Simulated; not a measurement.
The actinium ion Ac78+, configuration [He] 2s2 2p5.5 3s1 3p0.5 (fractional occupations, a model configuration). Method: Dirac Kohn-Sham, PBE, spin-unpolarised, spherical densities, finite nucleus; open shells fill j = l - 1/2 first; Fermi nuclear charge, rms radius 5.6697 fm; computed with a radial shooting solver on a logarithmic mesh with Libxc functionals.

Radial electron density D(r) = 4 pi r^2 rho(r):

```
   r/bohr * D(r) (the largest magnitude, 133, reaches the edge; | marks zero)
0.0008699 |     *
0.0009653 |      *
 0.001071 |        *
 0.001198 |         *
 0.001329 |          *
 0.001475 |            *
  0.00165 |              *
 0.001831 |                *
 0.002048 |                  *
 0.002272 |                     *
 0.002521 |                       *
  0.00282 |                          *
 0.003129 |                             *
 0.003472 |                                 *
 0.003883 |                                    *
 0.004309 |                                       *
 0.004819 |                                          *
 0.005348 |                                             *
 0.005934 |                                                *
 0.006637 |                                                  *
 0.007364 |                                                    *
 0.008237 |                                                     *
  0.00914 |                                                     *
  0.01014 |                                                     *
  0.01134 |                                                    *
  0.01259 |                                                  *
  0.01397 |                                                *
  0.01562 |                                              *
  0.01733 |                                            *
  0.01939 |                                          *
  0.02151 |                                          *
  0.02387 |                                          *
   0.0267 |                                            *
  0.02963 |                                               *
  0.03287 |                                                  *
  0.03677 |                                                    *
   0.0408 |                                                      *
  0.04563 |                                                      *
  0.05063 |                                                   *
  0.05618 |                                               *
  0.06284 |                                        *
  0.06973 |                                 *
  0.07799 |                         *
  0.08654 |                  *
  0.09603 |             *
   0.1074 |          *
   0.1192 |        *
   0.1322 |      *
   0.1479 |     *
   0.1641 |    *
   0.1836 |  *
   0.2037 | *
    0.226 |*
   0.2528 *
   0.2805 *
   0.3113 *
   0.3482 *
   0.3863 *
   0.4321 *
   0.4794 *
```

D(r) has 2 maxima, at r = 0.00907, 0.0428 bohr, and minima at 0.0215 bohr, inside which lie 2.21 electrons.

The run behind this needed 0.09 s (wall time) on one thread (processor not recorded).
